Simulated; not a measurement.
A set of 12 reactions (silylene extrusion), with CCSD(T)/CBS values in kJ/mol:

```json
{"reaction": "`NB(S)[SiH2]Br` → `NBS` + `[SiH]Br`", "ΔE": "188.3"}
{"reaction": "`C[Si](O)(F)S` → `OF` + `C[Si]S`", "ΔE": "852.0"}
{"reaction": "`CO[Si](N)(O)F` → `CO[Si]F` + `NO`", "ΔE": "565.5"}
{"reaction": "`C[SiH2][S][Zn][F]` → `C[S][Zn][F]` + `[SiH2]`", "ΔE": "371.3"}
{"reaction": "`N[SiH2]B(O)O` → `NB(O)O` + `[SiH2]`", "ΔE": "164.8"}
{"reaction": "`N[Si](O)(S)Cl` → `NO` + `S[Si]Cl`", "ΔE": "547.7"}
{"reaction": "`N[Si](F)(S)I` → `FI` + `N[Si]S`", "ΔE": "516.7"}
{"reaction": "`NB(S)[SiH2]Br` → `NB(S)Br` + `[SiH2]`", "ΔE": "253.1"}
{"reaction": "`CBC[SiH2]F` → `CBC` + `F[SiH]`", "ΔE": "225.3"}
{"reaction": "`COC(=O)[SiH3]` → `COC=O` + `[SiH2]`", "ΔE": "220.8"}
{"reaction": "`C[Si](O)(F)S` → CH₃OH + `F[Si]S`", "ΔE": "369.5"}
{"reaction": "`N[Si](O)(S)Cl` → `O[Si]Cl` + `NS`", "ΔE": "375.6"}
```

Computed with an electronic-structure code on PBE0-D4/def2-TZVP structures; ΔE is electronic, products minus reactants. CCSD(T)/CBS adds triple-zeta CCSD(T) − MP2 to the extrapolated MP2 energy (def2 sets, frozen cores). This one scheme is used for every species. DFT in def2-TZVPP. B3LYP here is the variant with VWN-RPA as its local correlation; programs differ in this. Elements past krypton have def2 core potentials. For Br, I outer-core shells are correlated without core-valence functions, which leaves a few kJ/mol of doubt a bond. Scalar relativity is left out up to krypton. Each species was taken in one conformer, which may not be the lowest.

Question: Give the mean, mean absolute and largest difference (level minus CCSD(T)/CBS, kJ/mol) for: PBE-D4, r2SCAN-D4, PBE0-D4, PBE0, B3LYP, HF/def2-TZVPP, SCS-MP2/def2-TZVPP, CCSD/def2-TZVPP, CCSD(T)/def2-TZVPP, HF/def2-QZVPP, MP2/def2-QZVPP, SCS-MP2/def2-QZVPP, HF/CBS(def2), CCSD/CBS(def2). (Estimate.)

Answer: Computed: 
| level | mean | mean absolute | largest |
| --- | --- | --- | --- |
| PBE-D4 | -17.6 | 23.3 | -62.6 |
| r2SCAN-D4 | 12.6 | 13.5 | 21.6 |
| PBE0-D4 | 2.0 | 10.3 | -20.6 |
| PBE0 | -6.9 | 10.8 | -27.1 |
| B3LYP | -31.4 | 31.4 | -45.4 |
| HF/def2-TZVPP | -10.2 | 19.2 | -38.6 |
| SCS-MP2/def2-TZVPP | 0.9 | 3.1 | 8.0 |
| CCSD/def2-TZVPP | -8.9 | 8.9 | -15.4 |
| CCSD(T)/def2-TZVPP | -7.9 | 7.9 | -14.2 |
| HF/def2-QZVPP | -9.7 | 19.3 | -37.9 |
| MP2/def2-QZVPP | 21.7 | 21.7 | 39.1 |
| SCS-MP2/def2-QZVPP | 6.1 | 6.1 | 18.1 |
| HF/CBS(def2) | -9.7 | 19.4 | -37.8 |
| CCSD/CBS(def2) | -1.0 | 4.4 | 9.4 |

The largest T1 diagnostic in the set is 0.016, for `COC(=O)[SiH3]` (customary mark 0.02).

CCSD(T)/CBS is a level of theory with its own doubt, and the functionals carry their triple-zeta basis error, so these figures describe this set and don't rank the functionals.

Wall times of runs on species here (2 to 13 atoms): PBE0-D4/def2-TZVPP single point (29 runs), 0.25 to 4.8 s each on 2 to 4 threads; PBE-D4/def2-TZVPP single point (29 runs), 0.3 to 4.3 s each on 2 to 4 threads; CCSD(T)/def2-TZVPP single point (27 runs), 0.35 s to 4.5 min each on 2 to 4 threads, plus one NVIDIA H100 GPU for 2 of the runs; CCSD(T)/def2-QZVPP single point (14 runs), 2.1 to 87 s each on 2 to 4 threads, plus one NVIDIA H100 GPU for 5 of the runs; MP2/def2-QZVPP single point (13 runs), 6.5 to 31 s each on 2 to 4 threads; PBE0-D4/def2-TZVP vibrational analysis (28 runs), 0.9 s to 3.7 min each on 2 to 4 threads. They ran on various AMD EPYC, Arm Neoverse and Intel Xeon processors (where recorded). Some hosts and some GPUs were shared with other jobs. The program was a development build.
